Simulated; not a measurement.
Ligand exchange: B(CH3)2F + C2H10Si2 → B(CH3)2(SiH3) + C2H7FSi

Species: B(CH3)2F, singlet; C2H10Si2 `CC[SiH2][SiH3]`, singlet; B(CH3)2(SiH3), singlet; C2H7FSi `CC[SiH2]F`, singlet. The partners trade F for SiH3: B–F and Si–SiH3 bonds give way to B–SiH3 and Si–F.

Shapes, held fixed at every level: PBE0-D4/def2-TZVP. Flexible molecules stand in one conformer, not always the lowest. Programs: an electronic-structure code. The zero-point and thermal change to 298 K, harmonic and unscaled (PBE0-D4/def2-TZVP), is -1.6 kJ/mol.

| level | kind | ΔH(298 K) (kJ/mol) | less CCSD(T)/CBS estimate |
| --- | --- | --- | --- |
| PBE-D4/def2-TZVPP | GGA | +49.1 | +13.1 |
| B3LYP-D4/def2-TZVPP | global hybrid | +40.7 | +4.7 |
| PBE0-D4/def2-TZVPP | global hybrid | +47.4 | +11.4 |
| r2SCAN0-D4/def2-TZVPP | global hybrid | +42.8 | +6.8 |
| MP2/def2-TZVPP | perturbation theory | +36.6 | +0.6 |
| CCSD(T)/def2-SVP | coupled cluster or CI | +65.5 | +29.5 |
| CCSD/def2-TZVPP | coupled cluster or CI | +39.0 | +3.0 |
| CCSD(T)/CBS estimate | coupled cluster or CI | +36.0 | 0.0 |

The highest level, CCSD(T)/CBS estimate, gives ΔH(298 K) = +36.0 kJ/mol; the levels span +36.0 to +65.5. The column of differences is taken from that level and isn't an error. No measured value is set beside it here. The CBS estimate extrapolates MP2 from def2-TZVPP and def2-QZVPP and adds CCSD(T) − MP2 in the triple-zeta set, cores frozen.

Timing: 28 of the runs behind this (inputs of 10 to 14 atoms) took 1.2 s to 3.1 min of wall time each (median 3.9 s), on 2 to 4 threads of various AMD EPYC and Arm Neoverse processors, plus one NVIDIA H100 GPU for 2 of the runs. The hosts and some GPUs were shared with other jobs. The program was a development build.
